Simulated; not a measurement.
## Molecular dynamics of C2H9BS

input.yaml

```yaml
crystal:
  periodic: [false, false, false]
  atoms:
    - { symbol: B, position_ang: [0.0363, -0.1277, 0.1598] }
    - { symbol: H, position_ang: [-0.1415, -1.4488, 0.8791] }
    - { symbol: C, position_ang: [-0.0523, -0.3842, -1.4026] }
    - { symbol: C, position_ang: [1.2092, 0.6733, 0.8613] }
    - { symbol: H, position_ang: [-0.9048, -0.8521, 1.0342] }
    - { symbol: S, position_ang: [-1.8919, 0.644, 0.9039] }
    - { symbol: H, position_ang: [-0.142, 0.5527, -1.9497] }
    - { symbol: H, position_ang: [0.8471, -0.8721, -1.775] }
    - { symbol: H, position_ang: [-0.8967, -1.006, -1.6938] }
    - { symbol: H, position_ang: [1.0715, 0.7673, 1.9358] }
    - { symbol: H, position_ang: [2.1772, 0.2026, 0.6981] }
    - { symbol: H, position_ang: [1.2835, 1.6838, 0.4637] }
    - { symbol: H, position_ang: [-2.5957, 0.1674, -0.1149] }
magnetization:
  spin_polarized: true
basis:
  gaussian: { orbitals: STO-3G }
hamiltonian:
  xc: { name: BHLYP }
  dispersion: d4
md:
  timestep: 0.5
  n_steps: 150
  ensemble: nve
  temperature: 300.0
  initial_velocities: maxwell_boltzmann
  seed: 781355
```

Launched with:

```bash
$ dft run input.yaml --threads 1 --pin off --max-ram 2048MiB --backend cpu --events-out ev --progress --plain --runs-dir out
```

It starts from a rough guess of a transition structure, not a stationary point.

Output, in part (step lines, the closing report, with atoms numbered from 0):

```
md step     0: t =     0.00 fs  T =   300.0 K  F+E_penalty+E_count = -13574.79347843 eV  E_kin = 0.426558 eV  conserved = -13574.36692043 eV  (22 SCF iters)
[... lines left out ...]
Total energy: -13575.89354790 eV, -498.9048858143 hartree
Atom 0 at     0.375081    -0.363522     0.170541 Å, force    -1.118250     5.936256    -2.697859 eV/Å
Atom 1 at     0.464295    -1.303584     0.626875 Å, force     0.127078    -4.652531     2.325953 eV/Å
Atom 2 at    -0.089485    -0.366575    -1.391725 Å, force     0.791030    -0.499330     0.929175 eV/Å
Atom 3 at     1.224363     0.833359     0.892790 Å, force     0.773094    -1.515669    -0.854921 eV/Å
Atom 4 at    -0.859346     0.881876     1.434512 Å, force    -0.583347     0.432958     0.233665 eV/Å
Atom 5 at    -2.037419     0.542038     0.880907 Å, force     0.479937    -0.405218    -0.080721 eV/Å
Atom 6 at    -0.425532     0.536292    -1.907357 Å, force     0.245110     0.143529     0.517435 eV/Å
Atom 7 at     0.829428    -0.697331    -1.867720 Å, force     0.395605     0.096901    -0.579704 eV/Å
Atom 8 at    -0.797302    -1.160948    -1.635552 Å, force    -0.159322     0.087340     0.396493 eV/Å
Atom 9 at     1.363352     0.761569     1.980715 Å, force    -0.541153    -0.158247    -0.332267 eV/Å
Atom 10 at     2.233987     0.609121     0.496924 Å, force    -0.211552     0.429899     0.066504 eV/Å
Atom 11 at     1.000838     1.863527     0.636214 Å, force    -0.173698     0.095696    -0.211496 eV/Å
Atom 12 at    -1.853547     1.359027    -0.175802 Å, force    -0.024532     0.008415     0.287744 eV/Å
Dipole moment:    -0.022357     0.237806    -0.001143 e Å
```

The steps, from the saved trajectory:

```tsv
time (fs)	T (K)	potential energy less start (eV)	conserved less start (meV/atom)
0	300	0.000	0.00
2.5	301	0.003	0.30
5	664	-0.516	0.09
7.5	954	-0.937	-0.49
10	908	-0.858	0.50
12.5	1543	-1.774	-0.55
15	944	-0.912	0.29
17.5	1375	-1.529	-0.13
20	1517	-1.735	-0.40
22.5	1277	-1.392	-0.20
25	960	-0.937	0.09
27.5	745	-0.629	0.22
30	1211	-1.301	-0.45
32.5	900	-0.850	0.32
35	1243	-1.349	-0.59
37.5	837	-0.760	0.21
40	1030	-1.039	-0.10
42.5	1102	-1.144	-0.30
45	1064	-1.089	-0.16
47.5	906	-0.862	-0.01
50	700	-0.567	0.13
52.5	1021	-1.027	-0.12
55	1071	-1.095	0.03
57.5	1144	-1.205	-0.42
60	772	-0.669	0.15
62.5	883	-0.830	-0.05
65	1215	-1.312	-0.84
67.5	973	-0.956	0.04
70	933	-0.900	-0.01
72.5	815	-0.731	0.07
75	1070	-1.100	-0.41
```

All steps were run. The conserved energy stayed within 0.98 meV per atom of its start (net change -0.41 meV per atom), so the integration is sound. The kinetic energy rose, since the run started high on the potential surface and went downhill. It ends in pieces (C2H7B + H2S), so much of that is their flight and rotation, not heat. A run of 0.075 ps of so small a system gives no equilibrium averages. The orbitals were unrestricted but ended closed-shell. Limits of this set-up: minimal basis.

The planned step would form B1–S6, H2–H5 and break B1–H2, H5–S6. These pairs go: B1–S6 2.21 → 2.67 Å, H2–H5 0.98 → 2.68 Å, B1–H2 1.51 → 1.05 Å, H5–S6 1.80 → 1.35 Å. In the last frame they stand as before the step (other bonds may differ from the relaxed reactants and products). It ends as C2H7B + H2S. Pairs count as bonded within 1.25 times the sum of covalent radii (0.12 Å more for H–H).

Last frame:

```xyz
13
Properties=species:S:1:pos:R:3
B 0.375 -0.363 0.171
H 0.464 -1.304 0.627
C -0.089 -0.367 -1.392
C 1.224 0.833 0.893
H -0.859 0.882 1.435
S -2.037 0.542 0.881
H -0.425 0.536 -1.907
H 0.829 -0.697 -1.868
H -0.797 -1.161 -1.636
H 1.363 0.762 1.981
H 2.234 0.609 0.497
H 1.001 1.863 0.636
H -1.853 1.359 -0.176
```

The run took 5.4 min on 1 thread of Intel(R) Xeon(R) 6975P-C (Granite Rapids), with other jobs on the host, peak memory 0.14 GiB.
